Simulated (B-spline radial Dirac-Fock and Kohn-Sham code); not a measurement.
**Compton profile of Cm⁵¹⁺**

System: the Cm⁵¹⁺ ion in the configuration [Kr] 4d9.

These are calculated numbers from a radial finite-basis atomic code; the model is the impulse approximation on Dirac-Fock densities. pz is in atomic units of momentum; subshell profiles are per electron, for a selection of subshells; open shells are spread over both j values by their weights.

| pz | J total | J 2s1/2 | J 2p3/2 | J 4p3/2 | J 4d5/2 |
| --- | --- | --- | --- | --- | --- |
| 4 | 1.503 | 0.0240 | 0.0145 | 0.0553 | 0.0480 |
| 5 | 1.390 | 0.0234 | 0.0145 | 0.0459 | 0.0459 |
| 7 | 1.124 | 0.0220 | 0.0144 | 0.0250 | 0.0369 |
| 10 | 0.7648 | 0.0193 | 0.0142 | 0.00823 | 0.0179 |
| 15 | 0.4513 | 0.0141 | 0.0133 | 0.00610 | 0.00360 |
| 20 | 0.2958 | 0.00923 | 0.0118 | 0.00294 | 0.00284 |
| 30 | 0.1325 | 0.00312 | 0.00774 | 0.000484 | 0.00142 |
| 40 | 0.06541 | 0.00103 | 0.00432 | 0.000434 | 0.000406 |
| 60 | 0.02174 | 0.000589 | 0.00114 | 0.000151 | 3.33e-05 |
| 100 | 0.005279 | 0.000364 | 9.66e-05 | 1.21e-05 | < 1e-6 |

Q: What is the peak value J(0), and which subshell contributes most to it?

A: J(0) = 1.704. The 4d5/2 subshell gives the largest part, 16 %.

Mean momentum ⟨p⟩ by subshell (a.u.): 1s1/2 121, 2s1/2 43.0, 2p1/2 55.5, 2p3/2 43.5, 3s1/2 21.4, 3p1/2 25.4, 3p3/2 21.8, 3d3/2 26.1, 3d5/2 25.1, 4s1/2 12.6, 4p1/2 14.1, 4p3/2 12.8, 4d3/2 14.5, 4d5/2 14.1.
